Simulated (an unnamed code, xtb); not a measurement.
**Relative energy of two structures of CH4FInS**

Structure a: `[CH3][In]([F])[SH]`, a singlet. Structure b: a singlet given by its coordinates. Both are gas-phase species (loosely bound parts included), relaxed with BLYP-D3(BJ)/def2-SVP; the shapes shown needn't be the lowest conformers.

a (Å):

```xyz
8

C    -0.5134   -0.3483    3.3802
F    -2.6724    2.0601    1.8939
In   -1.8463    0.2478    1.7521
S    -2.6231   -0.8019   -0.3147
H    -1.0949   -0.3102    4.3197
H     0.3158    0.3820    3.4181
H    -0.1278   -1.3674    3.2005
H    -1.8983   -1.9349   -0.0745
```

b (Å):

```xyz
8

C     0.2201    0.3160    2.2022
F    -1.3507   -2.3562    2.2308
In   -1.6350   -0.2531    3.6816
S    -0.0793   -0.3973    0.5332
H    -0.8598   -1.9131    1.4798
H     0.4853    1.3871    2.1075
H     1.0663   -0.2212    2.6803
H     1.1690   -0.8045    0.1225
```

Close contacts (Å): C1–In3 2.44, C1–S4 1.84, F2–In3 2.57, C1–H6 1.11, C1–H7 1.11, F2–H5 1.00, S4–H5 1.95, S4–H8 1.38.

Which of the two would you expect CCSD(T)/def2-SVP + ΔMP2/def2-TZVPP electronic energies to favour?

Structure a; the calculation gives E(b) − E(a) = +1.452 eV.

How the difference moves with the method:

```csv
level,geometry,E(b) − E(a) (eV),departure from the last row (eV),"job, with rough time for the two"
BLYP-D3(BJ)/def2-SVP,BLYP-D3(BJ)/def2-SVP,+1.170,−0.282,"optimisation, 5.7 min"
HF/def2-SVP,BLYP-D3(BJ)/def2-SVP,+1.862,+0.410,part of the CCSD(T) run
MP2/def2-SVP,BLYP-D3(BJ)/def2-SVP,+1.817,+0.366,part of the CCSD(T) run
CCSD(T)/def2-SVP,BLYP-D3(BJ)/def2-SVP,+1.664,+0.212,single point
CCSD(T)/def2-SVP + ΔMP2/def2-TZVPP,BLYP-D3(BJ)/def2-SVP,+1.452,,"single point, 1.8 min"
```

None of the levels shown reverses the order. The largest departure from CCSD(T)/def2-SVP + ΔMP2/def2-TZVPP is that of HF/def2-SVP, 0.410 eV. Levels run at GFN2-xTB geometries aren't shown. The last row adds to CCSD(T) the change of the MP2 difference between the two basis sets, here −0.212 eV, a large step that makes the value less sure.

With harmonic frequencies from BLYP-D3(BJ)/def2-SVP (ideal gas, rigid rotor, one conformer each, 298.15 K, 1 atm): on the last row, ΔE + ΔZPE = +1.446 eV. A mode under 50 cm⁻¹ makes harmonic enthalpies and free energies unreliable, so none is given.

The correlated steps freeze 11 core orbitals; the filled d shell of In is correlated, in a basis made for valence electrons. Atoms past krypton carry core potentials in the def2 sets and no spin–orbit term is included. Codes used: unnamed code; the last row on 1 thread of AMD EPYC (Zen 3) on a shared host.
